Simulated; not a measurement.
Series W(NH)2X2: r2SCAN-D4/def2-TZVP single points on relaxed structures, gas phase. Core potentials for W, no spin–orbit coupling. Names give formal oxidation states. The structures are stationary points that may keep the symmetry of their start. Remarks come from the PBE and PBE0 runs and from stability tests at other levels; not every state was tested.

| species | atoms | state | geometry | HOMO (eV) | LUMO (eV) | gap (eV) | vertical triplet (eV) | point group (within 0.1 Å) | remarks |
| --- | --- | --- | --- | --- | --- | --- | --- | --- | --- |
| W(NH)2Br2 (WBr2N2H2) | 7 | singlet | PBE-D4/def2-SVP | -7.11 | -3.28 | 3.82 | 3.41 | C2v | restricted SCF unstable in HF |
| W(NH)2Cl2 (WN2Cl2H2) | 7 | singlet | PBE-D4/def2-SVP | -7.23 | -3.14 | 4.08 | 3.62 | C2v | – |
| W(NH)2F2 (WN2F2H2) | 7 | singlet | PBE-D4/def2-SVP | -7.21 | -2.44 | 4.77 | 4.12 | C2v | – |
| W(NH)2(OH)2 (WN2O2H4) | 9 | singlet | PBE-D4/def2-SVP | -6.51 | -1.52 | 5.00 | 4.45 | C2 | – |
| W(NH)2(NH2)2 (WN4H6) | 11 | singlet | PBE-D4/def2-SVP | -5.63 | -1.05 | 4.58 | 4.10 | C2v | – |
| W(NH)2(OMe)2 (C2H8N2O2W) | 15 | singlet | PBE-D4/def2-SVP | -6.00 | -1.47 | 4.53 | 3.95 | – | – |
| W(NH)2(CH2SiH3)2 (C2H12N2Si2W) | 19 | singlet | r2SCAN-D4/def2-SVP | -6.46 | -2.36 | 4.10 | 3.67 | Cs | – |
| W(NH)2(OSiMe3)2 (C6H20N2O2Si2W) | 33 | singlet | PBE-D4/def2-SVP | -6.15 | -1.34 | 4.81 | 4.25 | – | – |

The gap (eV) runs from 3.82 (W(NH)2Br2) to 5.00 (W(NH)2(OH)2). The vertical triplet (eV) runs from 3.41 (W(NH)2Br2) to 4.45 (W(NH)2(OH)2).

Cost: 36 of the runs behind this (inputs of 7 to 33 atoms) took 1.9 s to 1.8 min of wall time each (median 9 s), on 2 to 4 threads of various AMD EPYC and Arm Neoverse processors, plus one NVIDIA H100 GPU for 4 of the runs. The hosts and some GPUs were shared, and the program was a development build.
